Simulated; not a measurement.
The numbers below are computed, except where a source is named.
Li, 3 electrons, occupied as 1s1 2s2 (not the ground configuration).

Code: a radial shooting solver on a logarithmic mesh with Libxc functionals. Model: non-relativistic Kohn-Sham, PBE, spin-polarised, spherical densities, point nucleus; open shells are filled with parallel spins first.

Energy parts (hartree):
part                     energy
total                  -5.38792
kinetic                 5.35498
electron-nucleus      -11.86582
Hartree                 2.43039
exchange-correlation   -1.30747

Orbitals (lengths in bohr, moments of r in powers of bohr):
orbital,occ.,eigenvalue (hartree),<r^2>,<1/r>,<r>
1s up,1,-2.94976,0.3520,2.967,0.5110
1s down,0,-2.31391,0.4168,2.795,0.5517
2s up,1,-0.19559,9.398,0.5087,2.807
2s down,1,-0.17631,10.66,0.4799,2.994

The highest occupied level is 2s down at -4.798 eV. The configuration is held as typed, so some empty levels lie below it. Virial ratio -V/T = 2.00615. The density falls to 0.001 e/bohr^3 at r = 4.35 bohr. Spin moment in Bohr magnetons: 1. The electron density at the nucleus is 9.439 e/bohr^3.

Timing: the calculation behind this needed 0.06 s on one thread (processor not recorded).
